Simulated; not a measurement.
System: SiHCl, charge 0, multiplicity 3. SMILES: [SiH]Cl
Coordinates optimised at B3LYP-D3(BJ)/def2-TZVP:
```
Si
H 1 1.4917
Cl 1 2.0637 2 115.14
```
Charge 0, spin multiplicity 3.

Property: vertical electron affinity (to the doublet state of charge -1; a negative value means that the extra electron is unbound and the number depends on the basis; each state is the SCF solution reached for its spin), in eV. Correlated levels leave the core frozen; radicals and triplets are spin-unrestricted; no spin-orbit term is included. Non-relativistic. Rows without aug- sets lack part of the diffuse shells that anions need, so they hang on the basis. CBS(X,Y): correlation extrapolated as X^-3; Hartree-Fock from the larger set.

| level | program | vertical electron affinity (eV) |
|---|---|---|
| r2SCAN/def2-TZVPD | unnamed code | 1.90 |
| wB97X-V/def2-TZVPD | unnamed code | 2.12 |
| MP2/def2-QZVPPD | unnamed code | 1.98 |
| RI-MP2/aug-cc-pV(T+d)Z | unnamed code | 1.97 |

Predict the CCSD(T)/CBS(def2-TZVPPD,def2-QZVPPD) result.

2.16 eV
